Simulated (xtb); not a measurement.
F$_{6}$Re, charge +1, singlet, at a GFN2-xTB geometry of the parent state (such geometries of metal compounds can be far from the true shape) (the multiplicity is a formal guess); GFN1-xTB (xtb).

Input for xtb:
```
$ xtb mol.xyz --gfn 1 --chrg 1 --uhf 0 --json

# file mol.xyz
7

Re     0.00000000    -0.00000000     0.00000000
F      1.10905314    -0.46150799    -1.35505160
F     -1.10905314     0.46150799     1.35505160
F     -1.11122240     0.75995228    -1.16831620
F     -0.88020309    -1.57166272    -0.18512734
F      0.88020309     1.57166272     0.18512734
F      1.11122240    -0.75995228     1.16831620
```

Problem. What does xtb print? Leave out banner, timings and long lists.

Solution. 
```
   ID    Z sym.   atoms
    1   75 Re     1
    2    9 F      2-7

           -------------------------------------------------
          |                Calculation Setup                |
           -------------------------------------------------

           -------------------------------------------------
          |                 G F N 1 - x T B                 |
           -------------------------------------------------

          ...................................................
          :                      SETUP                      :
          :.................................................:
          :  # basis functions                  34          :
          :  # atomic orbitals                  33          :
          :  # shells                           15          :
          :  # electrons                        48          :
          :  # halogen bonds                     0          :
          :  max. iterations                   250          :
          :  Hamiltonian                  GFN1-xTB          :
          :  restarted?                      false          :
          :  GBSA solvation                  false          :
          :  PC potential                    false          :
          :  electronic temp.          300.0000000     K    :
          :  accuracy                    1.0000000          :
          :  -> integral cutoff          0.2500000E+02      :
          :  -> integral neglect         0.1000000E-07      :
          :  -> SCF convergence          0.1000000E-05 Eh   :
          :  -> wf. convergence          0.2000000E-04 e    :
          :  Broyden damping             0.4000000          :
          :  net charge                          1          :
          :  unpaired electrons                  0          :
          ...................................................

 iter      E             dE          RMSdq      gap      omega  full diag
   1    -32.0393839 -0.320394E+02  0.842E+00    3.33       0.0  T
   2    -30.2951869  0.174420E+01  0.178E+01    1.16       1.0  T
   3    -32.4655456 -0.217036E+01  0.304E+00    2.45       1.0  T
   4    -32.4394029  0.261427E-01  0.156E+00    2.15       1.0  T
   5    -32.4680616 -0.286587E-01  0.464E-01    2.34       1.0  T
   6    -32.4697655 -0.170398E-02  0.244E-02    2.38       1.5  T
   7    -32.4697662 -0.618748E-06  0.154E-02    2.38       2.5  T
   8    -32.4697676 -0.140061E-05  0.170E-03    2.39      22.3  T
[...]
         :: total energy             -32.448042147474 Eh    ::
[...]
        28                         -0.5679228             -15.4540
        29                         -0.5473205             -14.8934
        30                         -0.3430211              -9.3341
        31                         -0.3412070              -9.2847
        32                         -0.3412070              -9.2847
        33                          0.0919741               2.5027
      -------------------------------------------------------------
                  HL-Gap            0.0876667 Eh            2.3855 eV
             Fermi-level           -0.8430197 Eh          -22.9397 eV

  Mulliken/CM5 charges         n(s)   n(p)   n(d)
     1Re    1.41506  2.04772   0.597  0.820  4.168
     2F    -0.06950 -0.17245   1.816  5.253  0.000
     3F    -0.06950 -0.17245   1.816  5.253  0.000
     4F    -0.06853 -0.17896   1.813  5.255  0.000
     5F    -0.06950 -0.17245   1.816  5.253  0.000
     6F    -0.06950 -0.17245   1.816  5.253  0.000
     7F    -0.06853 -0.17896   1.813  5.255  0.000

Wiberg/Mayer (AO) data.
largest (>0.10) Wiberg bond orders for each atom

 ---------------------------------------------------------------------------
     #   Z sym  total        # sym  WBO       # sym  WBO       # sym  WBO
 ---------------------------------------------------------------------------
     1  75 Re   7.043 --     7 F    1.180     4 F    1.180     5 F    1.171
                             6 F    1.171     3 F    1.171     2 F    1.171
     2   9 F    1.606 --     1 Re   1.171     3 F    0.182
     3   9 F    1.606 --     1 Re   1.171     2 F    0.182
     4   9 F    1.609 --     1 Re   1.180     7 F    0.181
     5   9 F    1.606 --     1 Re   1.171     6 F    0.182
     6   9 F    1.606 --     1 Re   1.171     5 F    0.182
     7   9 F    1.609 --     1 Re   1.180     4 F    0.181
 ---------------------------------------------------------------------------

Topologies differ in total number of bonds
Writing topology from bond orders to xtbtopo.mol

 dipole moment from electron density (au)
     X       Y       Z
  -0.0000  -0.0000   0.0000  total (Debye):    0.000

           -------------------------------------------------
          | TOTAL ENERGY              -32.448042147474 Eh   |
          | GRADIENT NORM               0.067223047672 Eh/α |
          | HOMO-LUMO GAP               2.385532267844 eV   |
           -------------------------------------------------

normal termination of xtb
```
